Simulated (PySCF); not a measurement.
Magnetic shielding above rings: a mixed set.

NICS = −σ at a ghost point: NICS(0) at the centroid of the ring atoms, NICS(1) 1 Å to either side along the normal of their mean plane, zz for the tensor component along that normal. Level: GIAO PBE0/pcSseg-1 (PySCF, non-relativistic, gas phase) on the GFN2-xTB geometries, one conformer each. Atom numbers follow the mapped SMILES.

Question: Order these rings by mean NICS(1)zz, lowest (most negative) first (ppm).
A. ring C2–C3–C4–P5–C9–C10 in `[CH3:1][C@H:2]1[CH:3]=[CH:4][P@:5](=[O:6])([CH2:7][SiH3:8])[CH:9]=[CH:10]1`
B. ring C6–C7–C8–C9 in `[CH3:1][CH2:2][P@@:3]([CH3:4])(=[S:5])[CH:6]1[CH2:7][CH2:8][CH2:9]1`
C. ring C3–C4–N5–N6–C8 in `[CH:1]#[C:2][c:3]1[cH:4][n:5][n:6]([CH3:7])[c:8]1[C:9]([CH3:10])=[S:11]`
D. ring C3–C4–N5–N6–N10 in `[CH:1]#[C:2][c:3]1[cH:4][n:5][n:6]([SiH:7]([CH3:8])[CH3:9])[n:10]1`
E. ring C4–C5–C6–S7–C8 in `[CH3:1][CH2:2][PH2+:3][c:4]1[cH:5][cH:6][s:7][cH:8]1` (charge +1)
F. ring P4–C5–C6 in `[CH3:1][C:2]#[C:3][P:4]1[CH:5]=[CH:6]1`
G. ring C7–C8–C9 in `[CH3:1][CH:2]([CH3:3])[CH2:4][P@@H:5](=[S:6])[CH:7]1[CH2:8][CH2:9]1`

Answer: D (-33.0), E (-28.2), C (-26.9), G (-22.7), F (-18.2), A (-2.4), B (4.3).

```json
{"SMILES": "C#Cc1cnn([SiH](C)C)n1", "ring": "5-membered ring with 3 N; formal bonds all aromatic", "NICS(0)": "-13.3", "NICS(1)": "-13.3", "NICS(1)zz": "-33.0", "HOMA": "0.95", "rms pucker (Å)": "0.00", "ring atoms with four or more neighbours": "0"}
{"SMILES": "CC[PH2+]c1ccsc1", "ring": "5-membered ring with S; formal bonds all aromatic", "NICS(0)": "-12.8", "NICS(1)": "-11.8", "NICS(1)zz": "-28.2", "HOMA": "0.83", "rms pucker (Å)": "0.00", "ring atoms with four or more neighbours": "0"}
{"SMILES": "C#Cc1cnn(C)c1C(C)=S", "ring": "5-membered ring with 2 N; formal bonds all aromatic", "NICS(0)": "-12.4", "NICS(1)": "-11.4", "NICS(1)zz": "-26.9", "HOMA": "0.93", "rms pucker (Å)": "0.00", "ring atoms with four or more neighbours": "0"}
{"SMILES": "CC(C)C[P@@H](=S)C1CC1", "ring": "3-membered carbocycle; formal bonds all single", "NICS(0)": "-43.6", "NICS(1)": "-8.9", "NICS(1)zz": "-22.7", "HOMA": "–", "rms pucker (Å)": "0.00", "ring atoms with four or more neighbours": "3"}
{"SMILES": "CC#CP1C=C1", "ring": "3-membered ring with P; formal bonds 1 double, 2 single", "NICS(0)": "-24.7", "NICS(1)": "-7.7", "NICS(1)zz": "-18.2", "HOMA": "-1.18", "rms pucker (Å)": "0.00", "ring atoms with four or more neighbours": "0"}
{"SMILES": "C[C@H]1C=C[P@](=O)(C[SiH3])C=C1", "ring": "6-membered ring with P; formal bonds 2 double, 4 single", "NICS(0)": "-1.4", "NICS(1)": "-3.2", "NICS(1)zz": "-2.4", "HOMA": "–", "rms pucker (Å)": "0.19", "ring atoms with four or more neighbours": "2"}
{"SMILES": "CC[P@@](C)(=S)C1CCC1", "ring": "4-membered carbocycle; formal bonds all single", "NICS(0)": "0.1", "NICS(1)": "-0.6", "NICS(1)zz": "4.3", "HOMA": "–", "rms pucker (Å)": "0.07", "ring atoms with four or more neighbours": "4"}
```

NICS(0) gives another order. The isotropic NICS(1) gives the same order. Over the 4 rings with a HOMA value its correlation coefficient with NICS(1)zz is -0.91. HOMA uses Krygowski's 1993 parameters; it is left out where a ring has a four-coordinate atom, a triple bond, no multiple bond or a kind of bond without parameters. NICS(1) and NICS(1)zz are means over the two faces.

Time and hardware: 7 timed runs behind this (PBE0/pcSseg-1 NMR shielding; inputs of 11 to 24 atoms) took 18 s to 3.5 min of wall time each (median 73 s), on one thread of various AMD EPYC, Arm Neoverse and Intel Xeon processors (where recorded). Some machines were shared with other jobs, which can slow a run.
